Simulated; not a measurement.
Reactions of `B[SiH2]CCl`.

Gas-phase electronic energies from the program, PBE0-D4/def2-TZVP geometries. CCSD(T)/CBS adds triple-zeta CCSD(T) − MP2 to the extrapolated MP2 energy (def2 sets, frozen cores). This one scheme is used for every species, atoms too. Open shells (•) are unrestricted, without spin–orbit coupling. Spin–orbit coupling would lower the free atoms: a little for B, C, Cl, Si. For Br, Se outer-core shells are correlated without core-valence functions, so the limit isn't a true one: a few kJ/mol of doubt a bond, and 10 to 20 or more in all where bonds break to atoms. Scalar relativity is left out up to krypton. Each species was taken in one conformer, which may not be the lowest. Close contacts that the SMILES don't draw, and that count in the energies: Cl···B 2.22 Å in `B[SiH2]CCl`.

Q: Order these by ΔE at CCSD(T)/CBS, lowest first. (Estimate.)
A. `B[SiH2]CCl` + HBr → `B[SiH2]Br` + `CCl`
B. `B[SiH2]CCl` + H₂Se → `ClC[SiH2][SeH]` + BH₃
C. `B[SiH2]CCl` + `C[SiH2]S[SiH3]` → `BS[SiH2]C` + `[SiH3][SiH2]CCl`
D. `B[SiH2]CCl` → B• + C• + Cl• + 6 H• + Si•
E. `B[SiH2]CCl` → `B[SiH](C)Cl`

A: E (-1.81 eV), A (-1.07 eV), B (-0.88 eV), C (-0.55 eV), D (+33.24 eV).

Largest T1 diagnostic: 0.014, for B•.

Wall times of runs on species here (2 to 12 atoms): PBE0-D4/def2-TZVP relaxation (11 runs), 2 to 86 s each; PBE0-D4/def2-TZVP vibrational analysis (9 runs), 3.5 s to 2.9 min each. They ran on 2 to 4 threads of various AMD EPYC, Arm Neoverse and Intel Xeon processors (where recorded). Some hosts were shared, and the program was a development build.
